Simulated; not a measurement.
Reactions of C2H4GaNS (`SC1N=[C]1[GaH2]`).

Computed with an electronic-structure code on PBE0-D4/def2-TZVP structures; ΔE is electronic, products minus reactants. CBS: MP2 limit from def2 TZ/QZ plus the TZ coupled-cluster correction, frozen cores. This one scheme is used for every species, atoms too. For atomizations the MP2-based limit and the directly extrapolated one differ by several kJ/mol either way, and by 10 to 25 for some Ge, Se and Sn compounds, so smaller differences from it don't rank the levels. Functionals use def2-TZVPP. Open shells (•) are unrestricted, without spin–orbit coupling. Spin–orbit coupling would lower the free atoms: a little for C, S; clearly for Ga. Elements past krypton have def2 core potentials. Bonds to As, Ga, Ge, I are less sure, by a few kJ/mol each and by 10 to 20 or more in all where they break to atoms, as the def2 sets lack core-valence functions. Scalar relativity is left out up to krypton. Each species was taken in one conformer, which may not be the lowest. Close contacts that the SMILES don't draw, and that count in the energies: Ga···S 2.84 Å in `SC1N=[C]1[GaH2]`; Ga···I 3.02 Å in `FC(I)[CH2][GaH2]`.

```csv
reaction,LDA (SPW92) (eV),r2SCAN-D4 (eV),CCSD(T)/CBS(def2) (eV)
`SC1N=[C]1[GaH2]` + `B[AsH]N` → `B[As](N)[GaH2]` + `SC1C=N1`,-1.01,-1.02,-1.01
`SC1N=[C]1[GaH2]` + `CNCF` → `C[N]([GaH2])CF` + `SC1C=N1`,-0.52,-0.54,-0.62
`SC1N=[C]1[GaH2]` → 2 C• + Ga• + 4 H• + N• + S•,36.70,31.08,30.84
`SC1N=[C]1[GaH2]` + H₂ → `[GaH2][C]1=NC1` + H₂S,-0.68,-0.81,-0.89
`SC1N=[C]1[GaH2]` + `[OH][GeH3]` → `[GaH2][O][GeH3]` + `SC1C=N1`,-0.73,-0.86,-0.88
`SC1N=[C]1[GaH2]` + `CC(F)I` → `FC(I)[CH2][GaH2]` + `SC1C=N1`,-0.07,-0.03,-0.06
`SC1N=[C]1[GaH2]` + H₂ → `SC1C=N1` + `[GaH3]`,-0.13,-0.17,-0.19
`SC1N=[C]1[GaH2]` + `N#CO` → `N#C[O][GaH2]` + `SC1C=N1`,-0.97,-1.14,-1.13
`SC1N=[C]1[GaH2]` + `C=COC` → `C=[C]([GaH2])OC` + `SC1C=N1`,0.10,0.06,-0.01
```

Largest T1 diagnostic: 0.016, for `B[As](N)[GaH2]`.

Wall-clock times of runs on species here (2 to 12 atoms): PBE0-D4/def2-TZVPP single point (18 runs), 0.05 to 7.5 s each on 2 to 4 threads; PBE0-D4/def2-TZVP vibrational analysis (18 runs), 0.15 s to 3.6 min each on 2 to 4 threads, plus one NVIDIA H100 GPU for one of the runs. They ran on various AMD EPYC, Arm Neoverse and Intel Xeon processors (where recorded). Some hosts and some GPUs were shared, and the program was a development build.
